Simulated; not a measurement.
Values are calculated unless marked as measured or tabulated.
Bh VI, configuration [Rn] 5f14 6d2. Level of theory: Dirac Kohn-Sham, PBE, spin-unpolarised, spherical densities, finite nucleus; open shells fill j = l - 1/2 first; Fermi nuclear charge, rms radius 5.97 fm (estimated from 0.836 A^(1/3) + 0.57 fm) (a radial shooting solver on a logarithmic mesh with Libxc functionals).

Normalised radial functions P(r) = r R(r) (large component), r in bohr:

r	5f7/2
0.0009865	0.0000
0.001337	0.0000
0.001798	0.0000
0.002436	0.0000
0.003275	0.0000
0.004404	0.0000
0.005968	0.0001
0.008024	0.0002
0.01079	0.0005
0.01462	0.0014
0.01966	0.0039
0.02643	0.0105
0.03582	0.0275
0.04815	0.0660
0.06526	0.1474
0.08774	0.2863
0.118	0.4765
0.1599	0.6452
0.215	0.6219
0.289	0.2644
0.3917	-0.3965
0.5266	-0.9976
0.708	-1.2056
0.9595	-0.9836
1.29	-0.5949
1.748	-0.2595
2.351	-0.0799
3.16	-0.0152
4.283	-0.0014
5.758	0.0000

5f7/2: eigenvalue -89.093 eV, 1 radial node at r = 0.330 bohr, <r> = 0.836 bohr, 90 % of the charge inside 1.28 bohr.

Cost: the calculation behind this took 0.17 s of wall time on one thread (processor not recorded).
